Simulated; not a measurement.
Species: Ge4+. Configuration: [Ar] 3d10.

Calculated with a radial shooting solver on a logarithmic mesh with Libxc functionals: scalar-relativistic Kohn-Sham, r2SCAN, spin-unpolarised, spherical densities, finite nucleus; meta-GGA in the generalised Kohn-Sham scheme; Fermi nuclear charge, rms radius 4.0742 fm.

Energy parts (hartree):
part                       energy
total                 -2095.36970
kinetic                2133.47735
electron-nucleus      -4999.36052
Hartree                 849.20492
exchange-correlation    -78.69144

Orbitals (lengths in bohr, moments of r in powers of bohr; <r^-3> diverges for s and p1/2):
\begin{tabular}{lrrrrrr}
orbital & occ. & eigenvalue (hartree) & <r^2> & <r^-3> & <r> & <1/r> \\ \hline
1s & 2 & -405.7952 & 0.002975 & - & 0.04701 & 32.38 \\
2s & 2 & -52.66424 & 0.05191 & - & 0.2097 & 7.124 \\
2p & 6 & -46.17734 & 0.04134 & 995.3 & 0.1837 & 6.969 \\
3s & 2 & -8.18123 & 0.4472 & - & 0.6230 & 2.285 \\
3p & 6 & -6.17136 & 0.4889 & 134.3 & 0.6452 & 2.130 \\
3d & 10 & -2.88927 & 0.6403 & 14.46 & 0.7142 & 1.806 \\
\end{tabular}

The highest occupied level is 3d at -78.621 eV. For comparison, the ionisation energy in NIST's Atomic Spectra Database is 90.50 eV (measured). In exact Kohn-Sham theory the highest level is minus the ionisation energy, but local and semilocal functionals leave it too shallow, through self-interaction and a potential that decays too fast; potentials with the right tail come closer. Summed over all electrons, <r^2> = 10.59 bohr^2, which gives a Langevin (diamagnetic) susceptibility term of -8.39 x 10^-6 cm^3/mol. The electron density at the nucleus is 3.203e+04 e/bohr^3 (large components only). The density falls to 0.001 e/bohr^3 at r = 2.33 bohr.

Timing: the calculation behind this took 0.08 s of wall time on one thread (processor not recorded).
